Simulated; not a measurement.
The numbers below are computed, except where a source is named.
Species: Hs2+. Configuration: [Rn] 5f14 7s2 6d(up 3.5, down 0.5) (fractional occupations, a model configuration).

Level of theory: scalar-relativistic Kohn-Sham, BLYP, spin-polarised, spherical densities, finite nucleus; Fermi nuclear charge, rms radius 5.97 fm (estimated from 0.836 A^(1/3) + 0.57 fm) (a radial shooting solver on a logarithmic mesh with Libxc functionals).

Energy parts (eV):
total: -1157183.48
kinetic: 1486233.70
electron-nucleus: -3041099.82
Hartree: 415020.94
exchange-correlation: -17338.30

Orbitals (lengths in bohr, moments of r in powers of bohr; <r^-3> diverges for s and p1/2; r(90%) holds 90 % of the orbital's charge):
1s down: occ. 1; eigenvalue (eV) -174158.6; r(90%) 0.0199; <1/r> 170.6
1s up: occ. 1; eigenvalue (eV) -174158.6; r(90%) 0.0199; <1/r> 170.6
2s up: occ. 1; eigenvalue (eV) -34841.28; r(90%) 0.0696; <1/r> 40.31
2s down: occ. 1; eigenvalue (eV) -34841.19; r(90%) 0.0696; <1/r> 40.31
2p up: occ. 3; eigenvalue (eV) -26852.34; r(90%) 0.0717; <1/r> 29.84; <r^-3> 97460
2p down: occ. 3; eigenvalue (eV) -26852.26; r(90%) 0.0717; <1/r> 29.84; <r^-3> 97460
3s up: occ. 1; eigenvalue (eV) -9251.641; r(90%) 0.169; <1/r> 14.50
3s down: occ. 1; eigenvalue (eV) -9251.609; r(90%) 0.169; <1/r> 14.50
3p up: occ. 3; eigenvalue (eV) -7107.613; r(90%) 0.185; <1/r> 11.65; <r^-3> 25240
3p down: occ. 3; eigenvalue (eV) -7107.580; r(90%) 0.185; <1/r> 11.65; <r^-3> 25240
3d up: occ. 5; eigenvalue (eV) -5701.037; r(90%) 0.175; <1/r> 10.56; <r^-3> 2338
3d down: occ. 5; eigenvalue (eV) -5700.975; r(90%) 0.175; <1/r> 10.56; <r^-3> 2338
4s up: occ. 1; eigenvalue (eV) -2596.581; r(90%) 0.350; <1/r> 6.352
4s down: occ. 1; eigenvalue (eV) -2596.506; r(90%) 0.350; <1/r> 6.352
4p up: occ. 3; eigenvalue (eV) -1901.621; r(90%) 0.392; <1/r> 5.268; <r^-3> 7201
4p down: occ. 3; eigenvalue (eV) -1901.555; r(90%) 0.392; <1/r> 5.268; <r^-3> 7201
4d up: occ. 5; eigenvalue (eV) -1365.876; r(90%) 0.413; <1/r> 4.727; <r^-3> 625.6
4d down: occ. 5; eigenvalue (eV) -1365.796; r(90%) 0.413; <1/r> 4.727; <r^-3> 625.6
4f up: occ. 7; eigenvalue (eV) -853.1405; r(90%) 0.408; <1/r> 4.376; <r^-3> 146.4
4f down: occ. 7; eigenvalue (eV) -853.0643; r(90%) 0.408; <1/r> 4.376; <r^-3> 146.4
5s up: occ. 1; eigenvalue (eV) -659.3467; r(90%) 0.685; <1/r> 2.991
5s down: occ. 1; eigenvalue (eV) -659.1635; r(90%) 0.685; <1/r> 2.991
5p up: occ. 3; eigenvalue (eV) -430.7252; r(90%) 0.793; <1/r> 2.478; <r^-3> 1993
5p down: occ. 3; eigenvalue (eV) -430.5644; r(90%) 0.793; <1/r> 2.478; <r^-3> 1992
5d up: occ. 5; eigenvalue (eV) -239.4995; r(90%) 0.920; <1/r> 2.104; <r^-3> 150.1
5d down: occ. 5; eigenvalue (eV) -239.3401; r(90%) 0.919; <1/r> 2.105; <r^-3> 150.1
6s up: occ. 1; eigenvalue (eV) -126.2031; r(90%) 1.45; <1/r> 1.319
6s down: occ. 1; eigenvalue (eV) -125.4429; r(90%) 1.44; <1/r> 1.325
6p up: occ. 3; eigenvalue (eV) -68.6297; r(90%) 1.84; <1/r> 1.015; <r^-3> 356.8
6p down: occ. 3; eigenvalue (eV) -67.2411; r(90%) 1.83; <1/r> 1.021; <r^-3> 363.3
5f up: occ. 7; eigenvalue (eV) -64.2924; r(90%) 1.23; <1/r> 1.627; <r^-3> 23.36
5f down: occ. 7; eigenvalue (eV) -63.9264; r(90%) 1.22; <1/r> 1.633; <r^-3> 23.51
7s up: occ. 1; eigenvalue (eV) -25.1236; r(90%) 3.49; <1/r> 0.5179
6d up: occ. 3.5; eigenvalue (eV) -24.9291; r(90%) 2.76; <1/r> 0.6872; <r^-3> 15.00
7s down: occ. 1; eigenvalue (eV) -23.8481; r(90%) 3.58; <1/r> 0.5061
6d down: occ. 0.5; eigenvalue (eV) -23.2316; r(90%) 2.82; <1/r> 0.6823; <r^-3> 14.87

The highest occupied level is 6d down at -23.232 eV. The density falls to 0.001 e/bohr^3 at r = 4.07 bohr. The spin density at the nucleus is -8.47 e/bohr^3 (1s -0.32, 2s -6.29, 3s 2.33, 4s 4.02, 5s 0.18, 6s -95.99, 7s 87.60). Summed over all electrons, <r^2> = 63.57 bohr^2, which gives a Langevin (diamagnetic) susceptibility term of -50.4 x 10^-6 cm^3/mol. The electron density at the nucleus is 2.822e+07 e/bohr^3 (large components only).

Run time: the calculation behind this took 0.4 s (wall time) on one thread (processor not recorded).
